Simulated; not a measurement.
Ts0.875+, 116.125 electrons, occupied as [Rn] 5f14 6d(3/2: 4, 5/2: 5.125) 7s2 7p5 (fractional occupations, a model configuration).

Method: Dirac Kohn-Sham, PBEsol, spin-unpolarised, spherical densities, point nucleus; open shells fill j = l - 1/2 first; computed with a radial shooting solver on a logarithmic mesh with Libxc functionals.

Energy parts (Ry):
total: -107652.8649
kinetic: 170081.0144
electron-nucleus: -313600.0422
Hartree: 37395.3149
exchange-correlation: -1529.1521

Orbitals (lengths in bohr, moments of r in powers of bohr; <r^-3> diverges for s and p1/2; r(max) is where P^2 peaks):
orbital   occ.  eigenvalue (Ry)      <r^2>  <r^-3>    r(max)  small-component weight
1s1/2        2        -16101.64  0.0001163       -  0.004493                2.37e-01
2s1/2        2        -3352.547   0.001643       -   0.03121                5.91e-02
2p1/2        2        -3246.476   0.001043       -   0.01966                5.92e-02
2p3/2        4        -2204.637   0.002199   87980   0.03281                4.26e-02
3s1/2        2        -907.7890    0.01107       -   0.09109                2.07e-02
3p1/2        2        -862.1510   0.009659       -   0.08271                2.07e-02
3p3/2        4        -607.7895    0.01570   24450    0.1080                1.57e-02
3d3/2        4        -547.5013    0.01143    4445   0.08130                1.56e-02
3d5/2        6        -507.2984    0.01291    2833   0.08724                1.47e-02
4s1/2        2        -266.3810    0.04993       -    0.2026                8.16e-03
4p1/2        2        -245.0205    0.04846       -    0.1974                8.03e-03
4p3/2        4        -171.4260    0.07244    7323    0.2434                6.13e-03
4d3/2        4        -141.7938    0.06817    1314    0.2293                5.89e-03
4d5/2        6        -130.7108    0.07472   804.2    0.2406                5.53e-03
4f5/2        6        -91.95897    0.06296   222.0    0.1952                5.17e-03
4f7/2        8        -88.65055    0.06579   199.0    0.2000                5.02e-03
5s1/2        2        -73.51063     0.1902       -    0.4018                3.18e-03
5p1/2        2        -64.00505     0.1969       -    0.4053                3.05e-03
5p3/2        4        -42.20104     0.2890    2165    0.4899                2.26e-03
5d3/2        4        -29.43595     0.3193   356.7    0.5025                2.01e-03
5d5/2        6        -26.50433     0.3496   213.6    0.5249                1.87e-03
5f5/2        6        -11.21840     0.4439   46.49    0.5519                1.45e-03
5f7/2        8        -10.54661     0.4646   41.03    0.5635                1.39e-03
6s1/2        2        -15.98600     0.7442       -    0.7806                1.03e-03
6p1/2        2        -12.39342     0.8341       -    0.8147                9.21e-04
6p3/2        4         -7.26759      1.296   482.1     1.002                6.12e-04
6d3/2        4         -3.20379      1.898   59.21     1.145                4.21e-04
6d5/2    5.125         -2.73153      2.149   33.81     1.208                3.74e-04
7s1/2        2         -2.43172      3.728       -     1.653                2.21e-04
7p1/2        2         -1.50792      5.020       -     1.852                1.62e-04
7p3/2        3         -0.83473      9.132   55.68     2.450                8.49e-05

The highest occupied level is 7p3/2 at -11.357 eV. Summed over all electrons, <r^2> = 85.88 bohr^2, which gives a Langevin (diamagnetic) susceptibility term of -68 x 10^-6 cm^3/mol. The density falls to 0.001 e/bohr^3 at r = 4.56 bohr.

Run time: the run behind this took 0.27 s of wall time on one thread (processor not recorded).
